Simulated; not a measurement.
`C=NBI` + `[SiH3]CC([SiH3])Cl` → `C=NBC[SiH3]` + `[SiH3]C(Cl)I`  (redistribution)

Gas-phase electronic energies from the program, PBE0-D4/def2-TZVP geometries. CCSD(T)/CBS adds triple-zeta CCSD(T) − MP2 to the extrapolated MP2 energy (def2 sets, frozen cores). Functionals use def2-TZVPP. B3LYP here is the variant with VWN-RPA as its local correlation; programs differ in this. def2 core potentials past Kr. For I outer-core shells are correlated without core-valence functions, which leaves a few kJ/mol of doubt a bond. One conformer a species, not always the lowest.

`C=NBI`:

```xyz
7

C     0.562    1.006    0.736
N     0.057    0.028    0.165
B    -0.491   -1.030   -0.461
I    -1.031   -0.856   -2.534
H     1.645    1.161    0.751
H    -0.057    1.751    1.245
H    -0.685   -2.061    0.099
```

`[SiH3]CC([SiH3])Cl`:

Cartesian coordinates in Å:
```
Si 1.532 -0.920 -0.766
C 0.064 0.220 -1.101
C -1.078 0.094 -0.114
Si -0.701 0.615 1.666
Cl -2.473 1.127 -0.633
H 1.051 -2.301 -0.488
H 2.401 -0.940 -1.971
H 2.333 -0.452 0.395
H 0.430 1.252 -1.131
H -0.296 -0.010 -2.110
H -1.474 -0.924 -0.119
H -0.173 2.002 1.652
H 0.324 -0.297 2.244
H -1.939 0.534 2.476
```

`C=NBC[SiH3]`:

```xyz
13

C     0.667    2.510    0.801
N     0.758    1.448    0.169
B     0.858    0.277   -0.516
C    -0.410   -0.526   -0.977
Si   -0.808   -1.884    0.254
H     0.656    3.481    0.294
H     0.596    2.524    1.894
H     1.969   -0.133   -0.715
H    -0.227   -1.011   -1.941
H    -1.297    0.107   -1.070
H    -1.162   -1.299    1.576
H    -1.959   -2.707   -0.212
H     0.360   -2.787    0.444
```

`[SiH3]C(Cl)I`:

Cartesian coordinates in Å:
```
Si -0.728 0.094 0.668
C 0.780 -0.018 -0.466
Cl 0.958 1.478 -1.392
I 0.570 -1.743 -1.730
H -1.932 0.250 -0.179
H -0.802 -1.149 1.475
H -0.558 1.272 1.558
H 1.713 -0.184 0.066
```

| level | ΔE (kJ/mol) |
| --- | --- |
| B3LYP-D4 | 61.3 |
| SCS-MP2/def2-TZVPP | 61.9 |

Q: What does CCSD(T)/CBS give? (Best estimate.)

A: the program gave: +59.7 kJ/mol. The listed levels differ from it by 1.6, 2.2 kJ/mol.

Largest T1 diagnostic among the species: 0.014.

From PBE to PBE0 (25 % exact exchange), in def2-TZVPP and without D4, ΔE moves by +5.6 kJ/mol. In def2-TZVPP, CCSD(T) changes the Hartree–Fock value by −8.0 kJ/mol (the triples alone add −1.1 kJ/mol) and MP2 changes it by −7.4 kJ/mol.

CCSD(T)/CBS has its own doubt, a few kJ/mol and more with outer-core shells, so smaller differences from it don't rank the levels.

Wall times of runs on species here (7 to 14 atoms): PBE0-D4/def2-TZVPP single point (4 runs), 1.8 to 3.2 s each on 2 to 4 threads, plus one NVIDIA H100 GPU for one of the runs; B3LYP-D4/def2-TZVPP single point (4 runs), 2.2 to 4.8 s each on 2 to 4 threads, plus one NVIDIA H100 GPU for one of the runs; PBE0-D4/def2-TZVP relaxation (4 runs), 20 to 49 s each on 2 to 4 threads, plus one NVIDIA H100 GPU for one of the runs; CCSD(T)/def2-TZVPP single point (4 runs), 3.8 s to 2.7 min each on 2 to 4 threads, plus one NVIDIA H100 GPU for one of the runs; PBE0-D4/def2-TZVP vibrational analysis (3 runs), 1.9 to 3.9 min each on 2 to 4 threads. They ran on AMD EPYC 7R13 or Arm Neoverse V1 (where recorded). Some hosts and some GPUs were shared with other jobs. The program was a development build.
